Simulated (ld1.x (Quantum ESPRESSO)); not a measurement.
strontium (Sr): excitation energies, all-electron against TM

* Element: strontium
* Generator: ld1.x (Quantum ESPRESSO) 7.5
* Type: norm-conserving Troullier–Martins (Kleinman–Bylander form)
* Functional: PBE
* Relativity: scalar-relativistic
* Frozen core: [Ar] 3d10
* Valence charge: 10
* Reference configuration: 4s2 4p6 4d0 5s2 5p0
* Partial waves: 4p (bound): rc 2.00 bohr; 4d (bound, empty): rc 3.75 bohr; 4s (bound): rc 1.75 bohr
* Local potential: the s channel
* Core correction: a·sin(br)/r model core inside 1.75 bohr

Occupied shells without a wave of their own: 5s. They enter only through the test configuration that unscreens the potential, and ld1.x also counts them in the model core charge.

Energies are relative to the spin-unpolarised reference configuration 4s2 4p6 4d0 5s2 5p0; without spin polarisation the order of configurations can differ from experiment. The frozen-core shift is the all-electron ΔE with the core orbitals held at their reference shape minus the fully relaxed ΔE.

ld1.x takes every shell without a wave as core, so the model core holds the 5s electrons as well and exchange and correlation see them twice. This cancels in the reference configuration, but the file is broken for other ones, and its errors say nothing about a proper core correction.

```
valence configuration  charge  ΔE all-electron (eV)  error AE − PS (meV)  frozen-core shift (meV)
  4s2 4p6 4d0 5s1 5p0      +1                 5.885                 -356                     +0.2
  4s2 4p6 4d0 5s0 5p0      +2                16.892                -1200                     +1.0
4s2 4p6 4d0 5s1.5 5p0    +0.5                 2.339                 -123                     +0.1
  4s2 4p6 4d0 5s0 5p2       0                 4.707                 -330                      0.0
  4s2 4p6 4d1 5s0 5p0      +1                 7.649                 -645                     +2.5
  4s2 4p6 4d0 5s1 5p1       0                 2.299                 -139                      0.0
  4s2 4p6 4d0 5s0 5p1      +1                 8.822                 -474                     +0.2
```

Levels in the configuration 4s2 4p6 4d1 5s0 5p0:

```
level  all-electron (eV)  pseudo (eV)
   4s            -45.176      -45.823
   4p            -27.199      -27.788
   4d             -5.567       -6.101
```

Time and hardware: the run behind this took 2.2 s (wall time) on one thread (processor not recorded).
